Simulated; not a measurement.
Isolated molecules relaxed with PBE0-D4/def2-TZVP; ΔE leaves out vibrations. CCSD(T)/CBS adds triple-zeta CCSD(T) − MP2 to the extrapolated MP2 energy (def2 sets, frozen cores). This one scheme is used for every species. DFT in def2-TZVPP. B3LYP here is the variant with VWN-RPA as its local correlation; programs differ in this. One conformer a species, not always the lowest.

`CO[SiH](O)[SiH3]` + NH₃ → `CO[SiH](N)[SiH3]` + H₂O  (ligand exchange at the Si–O bond)

```json
{"level": "r2SCAN-D4", "ΔE (kcal/mol)": "10.9", "difference from CCSD(T)/CBS": "0.8"}
{"level": "PBE0-D4", "ΔE (kcal/mol)": "9.7", "difference from CCSD(T)/CBS": "-0.4"}
{"level": "ωB97X-V", "ΔE (kcal/mol)": "10.8", "difference from CCSD(T)/CBS": "0.7"}
{"level": "B2PLYP", "ΔE (kcal/mol)": "11.7", "difference from CCSD(T)/CBS": "1.6"}
{"level": "PBE", "ΔE (kcal/mol)": "10.6", "difference from CCSD(T)/CBS": "0.5"}
{"level": "r2SCAN", "ΔE (kcal/mol)": "11.2", "difference from CCSD(T)/CBS": "1.1"}
{"level": "PBE0", "ΔE (kcal/mol)": "10.5", "difference from CCSD(T)/CBS": "0.4"}
{"level": "B3LYP", "ΔE (kcal/mol)": "12.1", "difference from CCSD(T)/CBS": "2.0"}
{"level": "HF/def2-TZVPP", "ΔE (kcal/mol)": "13.1", "difference from CCSD(T)/CBS": "3.0"}
{"level": "MP2/def2-TZVPP", "ΔE (kcal/mol)": "10.5", "difference from CCSD(T)/CBS": "0.4"}
{"level": "HF/def2-QZVPP", "ΔE (kcal/mol)": "13.1", "difference from CCSD(T)/CBS": "3.0"}
{"level": "MP2/def2-QZVPP", "ΔE (kcal/mol)": "10.1", "difference from CCSD(T)/CBS": "0.0"}
{"level": "SCS-MP2/def2-QZVPP", "ΔE (kcal/mol)": "10.9", "difference from CCSD(T)/CBS": "0.8"}
{"level": "HF/CBS(def2)", "ΔE (kcal/mol)": "13.1", "difference from CCSD(T)/CBS": "3.0"}
{"level": "MP2/CBS(def2)", "ΔE (kcal/mol)": "9.9", "difference from CCSD(T)/CBS": "-0.2"}
{"level": "CCSD/CBS(def2)", "ΔE (kcal/mol)": "10.4", "difference from CCSD(T)/CBS": "0.3"}
{"level": "CCSD(T)/CBS", "ΔE (kcal/mol)": "10.1", "difference from CCSD(T)/CBS": "0"}
```

Largest T1 diagnostic among the species: 0.012.

In def2-TZVPP, CCSD(T) changes the Hartree–Fock value by −2.4 kcal/mol (the triples alone add −0.3 kcal/mol) and MP2 changes it by −2.6 kcal/mol. The D4 term adds −1.3 kcal/mol with B3LYP and −0.8 kcal/mol with PBE0; it sums over pairs of atoms, weighted by their polarisabilities, and B3LYP, whose exchange is more repulsive, gets the larger term.

CCSD(T)/CBS has its own doubt, a few kJ/mol and more with outer-core shells, so smaller differences from it don't rank the levels.

Wall-clock times of runs on species here (3 to 14 atoms): PBE0-D4/def2-TZVPP single point (4 runs), 0.2 to 4.8 s each on 2 to 4 threads, plus one NVIDIA H100 GPU for one of the runs; CCSD(T)/def2-TZVPP single point (4 runs), 0.3 s to 5.9 min each on 2 to 4 threads, plus one NVIDIA H100 GPU for one of the runs; PBE0-D4/def2-TZVP vibrational analysis (3 runs), 0.8 s to 4.1 min each on 2 to 4 threads; MP2/def2-QZVPP single point (2 runs), 5.5 to 38 s each on 2 to 4 threads, plus one NVIDIA H100 GPU for one of the runs. The processor was AMD EPYC 7R13 (where recorded). Some hosts and some GPUs were shared, so the times are rough. The program was a development build.
